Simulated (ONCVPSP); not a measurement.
**rhodium: ONCV pseudisation with Wu-Cohen, scalar-relativistic reference atom.**

Rh (Z = 45), optimised norm-conserving Vanderbilt (ONCV), made with ONCVPSP 4.0.1 (Wu-Cohen, scalar-relativistic). Core [Ar] 3d10 4s2, reference 4p6 4d8 5s1. Waves: 5s: rc 2.40 bohr, ncon 3, nbas 6, qcut 2.6 1/bohr, 1 projector; 4p: rc 1.65 bohr, ncon 3, nbas 6, qcut 9.5 1/bohr, 3 projectors, debl 0.3 Ha; 4d: rc 1.35 bohr, ncon 4, nbas 9, qcut 7.5 1/bohr, 2 projectors, debl 0.5 Ha. Local part: polynomial inside 1.30 bohr (lpopt 5, dvloc0 0 Ha). Core correction: none.

In the p channel the program set the typed energies aside and used -1.852, 0.250, 0.550 Ha.

What the tests gave:

| Quantity | Value |
| --- | --- |
| Cutoffs needed | 26 Ha and 52 Ha (the cutoffs (Ha) at which the residual kinetic energy of the hardest occupied pseudo-wave falls to 1 and 0.1 mHa per electron) |
| Ghost test | ghosts flagged at negative energy: s at -145.4 eV; no localised positive-energy state flagged; a true bound ghost makes a file unfit for plane-wave use |
| Configuration tests | 2 of 4 tests not solved or not reliable |

Generation and tests took about 5 s on one core of a shared server CPU.
